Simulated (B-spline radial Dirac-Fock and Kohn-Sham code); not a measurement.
**Bh⁴⁺: non-radiative channels of the L2 vacancy**

System: bohrium as Bh⁴⁺, 1s2 2s2 2p6 3s2 3p6 3d10 4s2 4p6 4d10 4f14 5s2 5p6 5d10 5f14 6s2 6p6 6d3 (predicted ground configuration).

Level of theory: independent-particle radiative and Coulomb Auger rates from relativistic LDA hole-state orbitals, with Dirac-Fock energies; a radial atomic solver. Kinetic energies are configuration averages from the vacuum level; the two-hole energies are estimated from single-hole states.

```
transition  kinetic energy (eV)  width (meV)  share (%)
   L2-L3M3               1556.9          178        3.1
   L2-L3M4               2264.1         1170       20.7
   L2-L3M5               2638.4          241        4.3
   L2-L3N2               5847.3          292        5.2
   L2-L3N4               6774.9          256        4.5
   L2-M1M2              15039.6          198        3.5
   L2-M2M2              15494.3          194        3.4
   L2-M2M3              17516.2          392        6.9
   L2-M2M5              18596.5          198        3.5
   L2-M4M5              21325.8          399        7.0
```

Coster-Kronig rates are the weakest part of this model and often come out 1.5 to 2.5 times too large. The listed channels hold 62 % of the non-radiative rate. Summed by principal shells, of 5.66 eV in all: LMM 33.2 %, LLM 28.1 %, LMN 15.8 %, LLN 12.3 %, LMO 3.9 %, LLO 2.9 %.

Values without a named source are computed, but for edge energies of neutral atoms, which are taken from tables.
